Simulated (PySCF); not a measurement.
# Correlation energy of Db⁹¹⁺ (dubnium, charge +91)

Starting occupation: [Ne] 3s2 3p2, 3p1/2 with m_j = -1/2, +1/2. Computed with PySCF 2.14 in an even-tempered Gaussian basis (17 s from 43 bohr⁻², ratio 2.4; 15 p from 55 bohr⁻², ratio 2.4; 4 d from 180 bohr⁻², ratio 2.6; 4 f from 270 bohr⁻², ratio 2.6), with X2C-1e with screened-nucleus spin-orbit coupling, Gaussian nucleus. Frozen: 1s2; 12 electrons correlated; the 50 highest virtual spinors left out.

MP2 pair energies summed by pair of shells (mhartree):

| pair | energy | share (%) |
| --- | --- | --- |
| 2p3/2-2p3/2 | -106.32 | 17.0 |
| 2p1/2-2p3/2 | -97.57 | 15.6 |
| 2p3/2-3p1/2 | -57.77 | 9.2 |
| 3p1/2-3s1/2 | -55.53 | 8.9 |
| 2p3/2-3s1/2 | -51.43 | 8.2 |
| 2p3/2-2s1/2 | -50.84 | 8.1 |
| 3s1/2-3s1/2 | -41.47 | 6.6 |
| 3p1/2-3p1/2 | -36.91 | 5.9 |
| 2p1/2-2s1/2 | -29.43 | 4.7 |
| 2p1/2-2p1/2 | -25.08 | 4.0 |
| 2p1/2-3p1/2 | -16.25 | 2.6 |
| 2p1/2-3s1/2 | -16.16 | 2.6 |
| 2s1/2-2s1/2 | -16.06 | 2.6 |
| 2s1/2-3p1/2 | -14.41 | 2.3 |
| 2s1/2-3s1/2 | -11.43 | 1.8 |

Total MP2 correlation energy: -626.64 mhartree.

At this charge the one-electron X2C treatment keeps the bare 1/r₁₂, with no two-electron picture change or Breit term. The effect here is smaller than on the frozen 1s shell.

Run time: the PySCF run behind this took 0.57 s of wall time on one thread of Intel Xeon Platinum 8375C. The host was shared with other jobs, which can slow a run. Work shared with other runs, such as the integrals, isn't counted.
